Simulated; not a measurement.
All-electron atom: Np59+ in [Ar] 3d10 4s2 4p4 (the NIST ground configuration).

All-electron calculation, Dirac Kohn-Sham, BP86, spin-unpolarised, spherical densities, point nucleus; open shells fill j = l - 1/2 first. Program: a radial shooting solver on a logarithmic mesh with Libxc functionals.

Energy parts (eV):
total: -708505.62
kinetic: 892214.44
electron-nucleus: -1712428.46
Hartree: 121286.78
exchange-correlation: -9578.38

Orbitals (lengths in bohr, moments of r in powers of bohr):
1s1/2: occ. 2; eigenvalue (eV) -122430.3; <r> 0.01342; small-component weight 1.31e-01
2s1/2: occ. 2; eigenvalue (eV) -25753.75; <r> 0.05546; small-component weight 3.10e-02
2p1/2: occ. 2; eigenvalue (eV) -24970.24; <r> 0.04486; small-component weight 3.11e-02
2p3/2: occ. 4; eigenvalue (eV) -20915.39; <r> 0.05519; small-component weight 2.62e-02
3s1/2: occ. 2; eigenvalue (eV) -8942.121; <r> 0.1425; small-component weight 1.10e-02
3p1/2: occ. 2; eigenvalue (eV) -8598.811; <r> 0.1336; small-component weight 1.09e-02
3p3/2: occ. 4; eigenvalue (eV) -7626.035; <r> 0.1511; small-component weight 9.54e-03
3d3/2: occ. 4; eigenvalue (eV) -7106.716; <r> 0.1299; small-component weight 9.37e-03
3d5/2: occ. 6; eigenvalue (eV) -6907.684; <r> 0.1350; small-component weight 9.03e-03
4s1/2: occ. 2; eigenvalue (eV) -4324.015; <r> 0.2840; small-component weight 4.98e-03
4p1/2: occ. 2; eigenvalue (eV) -4172.070; <r> 0.2787; small-component weight 4.90e-03
4p3/2: occ. 2; eigenvalue (eV) -3838.659; <r> 0.3035; small-component weight 4.45e-03

The highest occupied level is 4p3/2 at -3838.7 eV. For comparison, the ionisation energy in NIST's Atomic Spectra Database is 3872 eV (theoretical). In exact Kohn-Sham theory the highest level is minus the ionisation energy; the functional's error, spin-orbit coupling or QED terms that a run lacks, the filling of open shells and the uncertainty of a tabulated value can all part the two. Summed over all electrons, <r^2> = 0.9957 bohr^2, which gives a Langevin (diamagnetic) susceptibility term of -0.789 x 10^-6 cm^3/mol.

Beside tabulated values, note that spin-unpolarised runs miss the spin-polarisation part of the exchange energy of open shells.

Run time: the calculation behind this took 0.17 s of wall time on one thread (processor not recorded).
